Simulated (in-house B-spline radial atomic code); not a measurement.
The outermost shell (largest non-relativistic mean radius) with and without relativity; Dirac values are averaged over j. Computed with an all-electron radial atomic-structure program (B-spline basis): non-relativistic Hartree-Fock and Dirac-Hartree-Fock, averages of the configuration (point nuclei without relativity, finite nuclei with it).

```
 ion      configuration  outermost shell  radius non-relativistic (bohr)  radius Dirac (bohr)  radius change (%)  level non-relativistic (eV)  level Dirac (eV)  spin-orbit splitting (eV)
 B3+                1s2               1s                         0.32449              0.32436          -0.039967                     -259.650           -259.73                          -
 O3+       [He] 2s2 2p1               2s                          0.9826              0.98165          -0.096964                      -88.279           -88.361                          -
Ar3+       [Ne] 3s2 3p3               3p                          1.4054               1.4042          -0.085708                      -57.135           -57.144                    0.24799
Ti3+           [Ar] 3d1                ?                               ?                    ?                  ?                            ?                 ?                          ?
 V3+           [Ar] 3d2               3d                          1.1635                1.168            0.39192                      -46.080            -45.83                   0.072111
Fe3+           [Ar] 3d5                ?                               ?                    ?                  ?                            ?                 ?                          ?
Rh3+           [Kr] 4d6               4d                           1.352               1.3625            0.77906                      -47.210           -46.591                    0.49129
 I3+  [Kr] 4d10 5s2 5p2               5p                          2.1599               2.1349            -1.1599                      -38.745           -39.026                      1.414
Pr3+           [Xe] 4f2               5p                          1.7176               1.6889            -1.6685                      -52.224           -52.953                     3.3279
Gd3+           [Xe] 4f7               5p                           1.579               1.5397            -2.4938                      -56.864            -58.28                     4.7707
Yb3+          [Xe] 4f13                ?                               ?                    ?                  ?                            ?                 ?                          ?
Fm3+          [Rn] 5f11               6p                          1.6634               1.5381            -7.5358                      -55.287            -61.36                     17.335
```

Problem. Fill in the row of Ti3+.

Solution. outermost shell: 3d; radius non-relativistic (bohr): 1.2477; radius Dirac (bohr): 1.2527; radius change (%): 0.39841; level non-relativistic (eV): -43.350; level Dirac (eV): -43.121; spin-orbit splitting (eV): 0.050527.

Problem. Fill in the row of Fe3+.

Solution. outermost shell: 3d; radius non-relativistic (bohr): 0.9741; radius Dirac (bohr): 0.97787; radius change (%): 0.38728; level non-relativistic (eV): -53.755; level Dirac (eV): -53.43; spin-orbit splitting (eV): 0.17428.

Problem. Fill in the row of Yb3+.

Solution. outermost shell: 5p; radius non-relativistic (bohr): 1.4515; radius Dirac (bohr): 1.4005; radius change (%): -3.5098; level non-relativistic (eV): -61.799; level Dirac (eV): -64.203; spin-orbit splitting (eV): 7.0112.

Problem. Which member changes most?

Solution. Fermium (Fm3+): its 6p shell contracts by 7.5 %.

Run times: 24 timed runs behind this needed 0.02 to 2.2 s of wall time each (median 0.21 s), on one thread (processor not recorded).
